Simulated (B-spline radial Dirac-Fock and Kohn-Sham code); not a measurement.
**Photoemission from Lr at 13200 eV, detector at θ = 60°, φ = 180°**

System: the Lr atom, configuration 1s2 2s2 2p6 3s2 3p6 3d10 4s2 4p6 4d10 4f14 5s2 5p6 5d10 5f14 6s2 6p6 7s2 7p1. These are calculated numbers from a radial finite-basis atomic code; the model is Dirac-Hartree-Slater photoionisation with a Latter tail; cross sections with all multipoles, angular parameters from the dipole term and its interference with E2. Thresholds are orbital energies of the model. For linearly polarised light dσ/dΩ = σ/(4π) [1 + β P₂(cos θ) + (δ + γ cos²θ) sin θ cos φ], with θ from the polarisation vector and φ the angle between the beam and the projection of the electron momentum on the plane normal to the polarisation. The dipole factor is 1 + βP₂ and the non-dipole term is the rest of the bracket. Open shells are filled statistically over j.

Input file task.json (cfg lists n, l and occupation; rrms is the nuclear radius in fm):

```json
{"items": [{
  "Z": 103,
  "q": 0,
  "cfg": [[1, 0, 2], [2, 0, 2], [2, 1, 6], [3, 0, 2], [3, 1, 6], [3, 2, 10], [4, 0, 2], [4, 1, 6], [4, 2, 10], [4, 3, 14], [5, 0, 2], [5, 1, 6], [5, 2, 10], [5, 3, 14], [6, 0, 2], [6, 1, 6], [7, 0, 2], [7, 1, 1]],
  "A": 266,
  "rrms": 5.9465,
  "do": "xps",
  "hv": [78.4, 83.2, 108.0, 116.0, 124.0, 203.0, 269.0, 275.0, 300, 400, 410.0, 595.0, 800, 937.0, 1020.0, 1253.6, 1260.0, 1486.9, 2000, 2020.0, 2080.0, 2380.0, 2830.0, 2984.4, 9251.7, 10200.0, 11400.0, 12400.0, 12800.0, 13200.0]
}]}
```

Run with: `python xray2_run.py task.json out`

| subshell | threshold (eV) | σ (kb) | β | γ | δ | dipole factor | non-dipole term | dσ/dΩ (kb/sr) |
| --- | --- | --- | --- | --- | --- | --- | --- | --- |
| 3s | 7905.0 | 3.60 | 1.63 | 0.73 | -0.012 | 0.796 | -0.147 | 0.186 |
| 3p1/2 | 7489.6 | 5.56 | 1.54 | 0.05 | -0.009 | 0.807 | -0.003 | 0.356 |
| 3p3/2 | 5851.1 | 10.8 | 1.63 | 0.00 | 0.041 | 0.796 | -0.037 | 0.651 |
| 3d3/2 | 5188.4 | 8.29 | 1.34 | 0.91 | 0.174 | 0.832 | -0.347 | 0.320 |
| 3d5/2 | 4880.1 | 10.1 | 1.24 | 1.13 | 0.169 | 0.845 | -0.391 | 0.364 |
| 4s | 2155.6 | 1.19 | 1.69 | 0.07 | -0.015 | 0.789 | -0.003 | 0.0742 |
| 4p1/2 | 1957.1 | 1.62 | 1.67 | 0.14 | -0.014 | 0.792 | -0.019 | 0.0998 |
| 4p3/2 | 1504.0 | 2.90 | 1.75 | 0.27 | 0.041 | 0.781 | -0.093 | 0.159 |
| 4d3/2 | 1188.5 | 1.93 | 1.43 | 1.26 | 0.140 | 0.821 | -0.394 | 0.0656 |
| 4d5/2 | 1109.0 | 2.35 | 1.24 | 1.37 | 0.154 | 0.846 | -0.431 | 0.0777 |
| 4f5/2 | 691.9 | 0.376 | 0.85 | 1.84 | 0.419 | 0.894 | -0.762 | 0.00394 |
| 4f7/2 | 669.3 | 0.440 | 0.80 | 1.84 | 0.438 | 0.900 | -0.779 | 0.00426 |
| 5s | 511.3 | 0.351 | 1.70 | -0.02 | -0.015 | 0.788 | +0.017 | 0.0225 |
| 5p1/2 | 426.6 | 0.446 | 1.69 | 0.21 | -0.015 | 0.789 | -0.032 | 0.0269 |
| 5p3/2 | 305.5 | 0.761 | 1.78 | 0.34 | 0.040 | 0.778 | -0.108 | 0.0406 |
| 5d3/2 | 180.6 | 0.432 | 1.44 | 1.33 | 0.133 | 0.820 | -0.403 | 0.0143 |
| 5d5/2 | 162.7 | 0.518 | 1.23 | 1.42 | 0.151 | 0.846 | -0.438 | 0.0168 |
| 5f5/2 | 22.64 | 0.0555 | 0.84 | 1.84 | 0.412 | 0.895 | -0.755 | 0.000618 |
| 5f7/2 | 19.74 | 0.0630 | 0.78 | 1.84 | 0.432 | 0.902 | -0.773 | 0.000649 |
| 6s | 78.62 | 0.0731 | 1.70 | -0.04 | -0.015 | 0.788 | +0.021 | 0.00471 |
| 6p1/2 | 52.18 | 0.0787 | 1.69 | 0.22 | -0.015 | 0.789 | -0.035 | 0.00472 |
| 6p3/2 | 32.44 | 0.114 | 1.78 | 0.36 | 0.039 | 0.778 | -0.112 | 0.00602 |
| 7s | 8.00 | 0.00753 | 1.70 | -0.04 | -0.015 | 0.788 | +0.022 | 0.000485 |
| 7p1/2 | 4.03 | 0.000756 | 1.69 | 0.22 | -0.015 | 0.789 | -0.035 | 4.54e-05 |
| 7p3/2 | 3.03 | 0.000819 | 1.78 | 0.36 | 0.039 | 0.777 | -0.112 | 4.34e-05 |
